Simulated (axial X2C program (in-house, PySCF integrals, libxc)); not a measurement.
Spin–orbit effects down a group: molecules with B, CCSD(T)

Computed with an axial X2C code built on PySCF integrals, spin-free (one-electron X2C) or two-component (2c: spin–orbit coupling with atomic mean-field Coulomb and Gaunt terms, which also bring small scalar terms), in Dyall basis sets with cores contracted in-house; open shells are unrestricted.

Basis sets: At dyall-cv3z, B dyall-v3z, Cl dyall-av3z, I dyall-cv3z. Frozen shells (counts by l): BCl Cl 2s1p, B 1s, 10 electrons correlated; BI I 4s3p2d, B 1s, 10 electrons correlated; BAt At 5s4p3d1f, B 1s, 10 electrons correlated. Coupled cluster in natural virtuals with an MP2 remainder. Where the outer core of a metal is frozen, bonds come out longer and ionisation energies lower.

```json
{"molecule": "BCl", "spin-free state": "M_S = 0, Λ = 0", "Re (Å)": "1.726", "ωe (cm⁻¹)": "834.9", "De (eV)": "5.17", "2c state": "Ω = 0", "Re 2c (Å)": "1.726", "ωe 2c (cm⁻¹)": "834.7", "De 2c (eV)": "5.13"}
{"molecule": "BI", "spin-free state": "M_S = 0, Λ = 0", "Re (Å)": "2.138", "ωe (cm⁻¹)": "578.3", "De (eV)": "3.59", "2c state": "Ω = 0", "Re 2c (Å)": "2.141", "ωe 2c (cm⁻¹)": "575.3", "De 2c (eV)": "3.30"}
{"molecule": "BAt", "spin-free state": "M_S = 0, Λ = 0", "Re (Å)": "2.236", "ωe (cm⁻¹)": "536.6", "De (eV)": "3.25", "2c state": "Ω = 0", "Re 2c (Å)": "2.258", "ωe 2c (cm⁻¹)": "513.8", "De 2c (eV)": "2.53"}
```

Each entry is the lowest single determinant of a limited PBE0 search at one distance. De goes to single-determinant-based atoms at the same level (for ions the charge split of lowest energy) and is withheld (n/a) where an atom does not fit its ground term or J level. Main or longest-lived isotopes.

Time and hardware: 6 timed runs behind this (inputs of 2 atoms) needed 21 to 29 s of wall time each (median 24 s), on one thread of various AMD EPYC, Arm Neoverse and Intel Xeon processors. The hosts were shared with other jobs, which can slow a run.
